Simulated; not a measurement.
# Nudged elastic band run: Cl$_{2}$H$_{6}$OSi$_{2}$

Input file:

```yaml
crystal:
  periodic: [false, false, false]
  atoms:
    - { symbol: Si, position_ang: [-0.552168, 0.833449, -0.942213] }
    - { symbol: Si, position_ang: [1.039401, -0.832387, -0.4954] }
    - { symbol: Cl, position_ang: [-0.267727, 1.53265, -2.889346] }
    - { symbol: Cl, position_ang: [-0.212043, 2.458021, 0.344336] }
    - { symbol: H, position_ang: [-1.98024, 0.457867, -0.841871] }
    - { symbol: H, position_ang: [-0.683064, -1.053683, 2.217575] }
    - { symbol: O, position_ang: [-0.961036, -0.288683, 1.697153] }
    - { symbol: H, position_ang: [0.363155, -2.145136, -0.272648] }
    - { symbol: H, position_ang: [1.845563, -0.46954, 0.706874] }
    - { symbol: H, position_ang: [1.966435, -0.968181, -1.659633] }
    - { symbol: H, position_ang: [-0.558479, 0.475723, 2.135272] }
basis:
  gaussian: { orbitals: def2-SVP }
hamiltonian:
  xc: b3lyp
  dispersion: d4
neb:
  order_check: false
  images: 7
  f_tol: 0.03
  max_iterations: 60
  initial_path: linear
  final_atoms:
    - { symbol: Si, position_ang: [-1.50765385, 1.37314925, -0.35929969] }
    - { symbol: Si, position_ang: [1.64962792, -1.33533876, 0.12610102] }
    - { symbol: Cl, position_ang: [-1.144911, 0.03068606, -1.89783912] }
    - { symbol: Cl, position_ang: [0.18722617, 2.53818636, -0.1492939] }
    - { symbol: H, position_ang: [-2.66055423, 2.22143956, -0.70109137] }
    - { symbol: H, position_ang: [0.54318806, -0.88041171, 1.02203871] }
    - { symbol: O, position_ang: [-1.86509517, 0.57895343, 1.03227626] }
    - { symbol: H, position_ang: [1.17178736, -2.49903429, -0.66942805] }
    - { symbol: H, position_ang: [2.79341655, -1.74981979, 0.98792248] }
    - { symbol: H, position_ang: [2.05627672, -0.2162719, -0.76153479] }
    - { symbol: H, position_ang: [-1.22351153, -0.06143821, 1.37024747] }
```

Run as:

```bash
$ dft run input.yaml --threads 2 --pin off --max-ram 3072MiB --backend cpu --events-out ev --progress --plain --runs-dir out
```

Output, in part (warnings, iteration lines, the closing report on the highest movable image, with atoms numbered from 0):

```
NEB end point (image 0): max|allowed force component| = 2.604e-2 eV/Å (the criterion of neb.relax_end_points is 1.000e-2)
NEB end point (image 8): max|allowed force component| = 1.755e-2 eV/Å (the criterion of neb.relax_end_points is 1.000e-2)
NEB iter   1: max|band force component| = 4.225e1 eV/Å  barrier→ = 13.6402 eV  barrier← = 14.6188 eV  Δτ_max = 0.2000 Å  (235 SCF iters)
NEB iter   2: max|band force component| = 3.997e0 eV/Å  barrier→ = 4.6156 eV  barrier← = 5.5943 eV  Δτ_max = 0.2000 Å  (202 SCF iters)
NEB iter   3: max|band force component| = 3.588e0 eV/Å  barrier→ = 3.7100 eV  barrier← = 4.6886 eV  Δτ_max = 0.2000 Å  (199 SCF iters)
NEB iter   4: max|band force component| = 2.024e0 eV/Å  barrier→ = 3.1472 eV  barrier← = 4.1259 eV  Δτ_max = 0.2000 Å  (188 SCF iters)
NEB iter   5: max|band force component| = 1.459e0 eV/Å  barrier→ = 2.5040 eV  barrier← = 3.4827 eV  Δτ_max = 0.2000 Å  (183 SCF iters)
NEB iter   6: max|band force component| = 1.701e0 eV/Å  barrier→ = 2.3178 eV  barrier← = 3.2964 eV  Δτ_max = 0.1019 Å  (181 SCF iters)
NEB iter   7: max|band force component| = 3.205e0 eV/Å  barrier→ = 2.4830 eV  barrier← = 3.4617 eV  Δτ_max = 0.0505 Å  (175 SCF iters)
NEB iter   8: max|band force component| = 1.064e0 eV/Å  barrier→ = 2.2240 eV  barrier← = 3.2026 eV  Δτ_max = 0.1010 Å  (167 SCF iters)
NEB iter   9: max|band force component| = 5.370e-1 eV/Å  barrier→ = 2.1721 eV  barrier← = 3.1508 eV  Δτ_max = 0.1002 Å  (167 SCF iters)
NEB iter  10: max|band force component| = 9.053e-1 eV/Å  barrier→ = 2.1244 eV  barrier← = 3.1030 eV  Δτ_max = 0.0499 Å  (166 SCF iters)
NEB iter  11: max|band force component| = 9.324e-1 eV/Å  barrier→ = 2.0522 eV  barrier← = 3.0309 eV  Δτ_max = 0.0250 Å  (163 SCF iters)
NEB iter  12: max|band force component| = 7.958e-1 eV/Å  barrier→ = 2.0015 eV  barrier← = 2.9801 eV  Δτ_max = 0.0500 Å  (169 SCF iters)
NEB iter  13: max|band force component| = 8.232e-1 eV/Å  barrier→ = 1.8985 eV  barrier← = 2.8772 eV  CI = image 4  Δτ_max = 0.1025 Å  (169 SCF iters)
NEB iter  14: max|band force component| = 3.977e-1 eV/Å  barrier→ = 2.0738 eV  barrier← = 3.0525 eV  CI = image 4  Δτ_max = 0.0587 Å  (167 SCF iters)
NEB iter  15: max|band force component| = 4.015e-1 eV/Å  barrier→ = 2.0650 eV  barrier← = 3.0437 eV  CI = image 4  Δτ_max = 0.0297 Å  (167 SCF iters)
NEB iter  16: max|band force component| = 2.773e-1 eV/Å  barrier→ = 2.0594 eV  barrier← = 3.0380 eV  CI = image 4  Δτ_max = 0.0295 Å  (165 SCF iters)
NEB iter  17: max|band force component| = 1.553e-1 eV/Å  barrier→ = 2.0519 eV  barrier← = 3.0305 eV  CI = image 4  Δτ_max = 0.0592 Å  (162 SCF iters)
NEB iter  18: max|band force component| = 1.162e-1 eV/Å  barrier→ = 2.0435 eV  barrier← = 3.0222 eV  CI = image 4  Δτ_max = 0.0542 Å  (161 SCF iters)
NEB iter  19: max|band force component| = 2.069e-1 eV/Å  barrier→ = 2.0396 eV  barrier← = 3.0183 eV  CI = image 4  Δτ_max = 0.0270 Å  (163 SCF iters)
NEB iter  20: max|band force component| = 2.021e-1 eV/Å  barrier→ = 2.0365 eV  barrier← = 3.0152 eV  CI = image 4  Δτ_max = 0.0270 Å  (166 SCF iters)
NEB iter  21: max|band force component| = 1.575e-1 eV/Å  barrier→ = 2.0330 eV  barrier← = 3.0117 eV  CI = image 4  Δτ_max = 0.0271 Å  (163 SCF iters)
NEB iter  22: max|band force component| = 1.479e-1 eV/Å  barrier→ = 2.0306 eV  barrier← = 3.0092 eV  CI = image 4  Δτ_max = 0.0541 Å  (164 SCF iters)
NEB iter  23: max|band force component| = 1.273e-1 eV/Å  barrier→ = 2.0239 eV  barrier← = 3.0026 eV  CI = image 4  Δτ_max = 0.0543 Å  (162 SCF iters)
NEB iter  24: max|band force component| = 1.276e-1 eV/Å  barrier→ = 2.0169 eV  barrier← = 2.9956 eV  CI = image 4  Δτ_max = 0.0271 Å  (163 SCF iters)
NEB iter  25: max|band force component| = 1.333e-1 eV/Å  barrier→ = 2.0134 eV  barrier← = 2.9921 eV  CI = image 4  Δτ_max = 0.0135 Å  (163 SCF iters)
NEB iter  26: max|band force component| = 1.203e-1 eV/Å  barrier→ = 2.0117 eV  barrier← = 2.9903 eV  CI = image 4  Δτ_max = 0.0135 Å  (159 SCF iters)
NEB iter  27: max|band force component| = 1.214e-1 eV/Å  barrier→ = 2.0099 eV  barrier← = 2.9885 eV  CI = image 4  Δτ_max = 0.0135 Å  (162 SCF iters)
NEB iter  28: max|band force component| = 1.236e-1 eV/Å  barrier→ = 2.0081 eV  barrier← = 2.9867 eV  CI = image 4  Δτ_max = 0.0271 Å  (161 SCF iters)
NEB iter  29: max|band force component| = 1.305e-1 eV/Å  barrier→ = 2.0044 eV  barrier← = 2.9831 eV  CI = image 4  Δτ_max = 0.0542 Å  (163 SCF iters)
NEB iter  30: max|band force component| = 1.451e-1 eV/Å  barrier→ = 1.9971 eV  barrier← = 2.9757 eV  CI = image 4  Δτ_max = 0.0542 Å  (160 SCF iters)
NEB iter  31: max|band force component| = 1.593e-1 eV/Å  barrier→ = 1.9897 eV  barrier← = 2.9684 eV  CI = image 4  Δτ_max = 0.0542 Å  (162 SCF iters)
NEB iter  32: max|band force component| = 1.639e-1 eV/Å  barrier→ = 1.9824 eV  barrier← = 2.9611 eV  CI = image 4  Δτ_max = 0.0541 Å  (164 SCF iters)
NEB iter  33: max|band force component| = 1.678e-1 eV/Å  barrier→ = 1.9754 eV  barrier← = 2.9541 eV  CI = image 4  Δτ_max = 0.0541 Å  (163 SCF iters)
NEB iter  34: max|band force component| = 1.599e-1 eV/Å  barrier→ = 1.9688 eV  barrier← = 2.9474 eV  CI = image 4  Δτ_max = 0.0541 Å  (163 SCF iters)
NEB iter  35: max|band force component| = 1.563e-1 eV/Å  barrier→ = 1.9627 eV  barrier← = 2.9414 eV  CI = image 4  Δτ_max = 0.0541 Å  (162 SCF iters)
NEB iter  36: max|band force component| = 1.497e-1 eV/Å  barrier→ = 1.9575 eV  barrier← = 2.9362 eV  CI = image 4  Δτ_max = 0.0541 Å  (163 SCF iters)
NEB iter  37: max|band force component| = 1.316e-1 eV/Å  barrier→ = 1.9533 eV  barrier← = 2.9320 eV  CI = image 4  Δτ_max = 0.0541 Å  (163 SCF iters)
NEB iter  38: max|band force component| = 1.460e-1 eV/Å  barrier→ = 1.9492 eV  barrier← = 2.9279 eV  CI = image 4  Δτ_max = 0.0270 Å  (160 SCF iters)
NEB iter  39: max|band force component| = 1.425e-1 eV/Å  barrier→ = 1.9472 eV  barrier← = 2.9259 eV  CI = image 4  Δτ_max = 0.0271 Å  (162 SCF iters)
NEB iter  40: max|band force component| = 1.200e-1 eV/Å  barrier→ = 1.9461 eV  barrier← = 2.9248 eV  CI = image 4  Δτ_max = 0.0271 Å  (161 SCF iters)
NEB iter  41: max|band force component| = 8.363e-2 eV/Å  barrier→ = 1.9452 eV  barrier← = 2.9238 eV  CI = image 4  Δτ_max = 0.0271 Å  (159 SCF iters)
NEB iter  42: max|band force component| = 7.095e-2 eV/Å  barrier→ = 1.9443 eV  barrier← = 2.9230 eV  CI = image 4  Δτ_max = 0.0542 Å  (160 SCF iters)
NEB iter  43: max|band force component| = 6.151e-2 eV/Å  barrier→ = 1.9434 eV  barrier← = 2.9221 eV  CI = image 4  Δτ_max = 0.0903 Å  (163 SCF iters)
NEB iter  44: max|band force component| = 5.237e-2 eV/Å  barrier→ = 1.9426 eV  barrier← = 2.9212 eV  CI = image 4  Δτ_max = 0.0521 Å  (162 SCF iters)
NEB iter  45: max|band force component| = 5.811e-2 eV/Å  barrier→ = 1.9422 eV  barrier← = 2.9209 eV  CI = image 4  Δτ_max = 0.0260 Å  (165 SCF iters)
NEB iter  46: max|band force component| = 5.971e-2 eV/Å  barrier→ = 1.9423 eV  barrier← = 2.9209 eV  CI = image 4  Δτ_max = 0.0129 Å  (160 SCF iters)
NEB iter  47: max|band force component| = 4.484e-2 eV/Å  barrier→ = 1.9414 eV  barrier← = 2.9200 eV  CI = image 4  Δτ_max = 0.0129 Å  (158 SCF iters)
NEB iter  48: max|band force component| = 3.515e-2 eV/Å  barrier→ = 1.9413 eV  barrier← = 2.9199 eV  CI = image 4  Δτ_max = 0.0129 Å  (151 SCF iters)
NEB iter  49: max|band force component| = 2.745e-2 eV/Å  barrier→ = 1.9412 eV  barrier← = 2.9199 eV  CI = image 4  Δτ_max = 0.0000 Å  (322 SCF iters)
Total energy: -42933.88986083 eV, -1577.7913507499 hartree
Atom 0 at    -0.892999     0.777454    -0.479173 Å, force     0.000612    -0.013178     0.012287 eV/Å
Atom 1 at     1.395147    -0.857679    -0.009718 Å, force     0.001206     0.001627    -0.006696 eV/Å
Atom 2 at    -0.995740    -0.207006    -2.314815 Å, force     0.000548    -0.001480    -0.001593 eV/Å
Atom 3 at     0.416386     2.391809    -0.257857 Å, force     0.000834     0.000866    -0.000870 eV/Å
Atom 4 at    -2.185115     1.506210    -0.501159 Å, force    -0.000868     0.000050     0.000818 eV/Å
Atom 5 at    -0.283097    -0.514412     1.007716 Å, force    -0.002725    -0.002430     0.004172 eV/Å
Atom 6 at    -1.346417    -0.147384     1.048537 Å, force     0.006503     0.020288    -0.016717 eV/Å
Atom 7 at     1.300958    -2.333359    -0.265796 Å, force    -0.000655     0.001458     0.000200 eV/Å
Atom 8 at     2.328855    -0.650557     1.151922 Å, force    -0.001439    -0.000311     0.000495 eV/Å
Atom 9 at     2.047320    -0.233467    -1.198985 Å, force     0.000487    -0.000261     0.001226 eV/Å
Atom 10 at    -1.785502     0.268490     1.819427 Å, force    -0.004504    -0.006628     0.006677 eV/Å
Dipole moment:    -0.562903     0.091692     0.644606 e Å
```

The forces met the threshold. Neighbouring images differ by up to 2.0 eV, so the band resolves the path poorly. Another band between the same ends (7 images) ends at a top of the same energy, where a vibrational analysis finds 1 clearly imaginary mode. The orbitals stay closed-shell, which can raise the energy where a bond breaks towards radicals; this wasn't checked here.

Final band (atoms are numbered from 1 in the order of the input):

| image | path coordinate (Å) | energy (eV) | Si1–Si2 (Å) | H6–O7 (Å) | Si1–O7 (Å) |
| --- | --- | --- | --- | --- | --- |
| 0 | 0.00 | 0.00 | 2.35 | 0.97 | 2.90 |
| 1 | 1.32 | 0.03 | 2.34 | 0.97 | 2.92 |
| 2 | 2.64 | 0.11 | 2.34 | 0.97 | 2.98 |
| 3 | 3.96 | 0.66 | 2.39 | 0.97 | 2.44 |
| 4 | 5.28 | 1.94 | 2.85 | 1.13 | 1.84 |
| 5 | 6.12 | -0.08 | 3.31 | 1.82 | 1.67 |
| 6 | 6.96 | -0.79 | 3.85 | 2.36 | 1.65 |
| 7 | 7.80 | -0.96 | 4.13 | 2.81 | 1.64 |
| 8 | 8.64 | -0.98 | 4.19 | 2.82 | 1.64 |

Run time: 16 min on 2 threads of Intel(R) Xeon(R) 6975P-C (Granite Rapids) (shared host), peak memory 0.33 GiB.
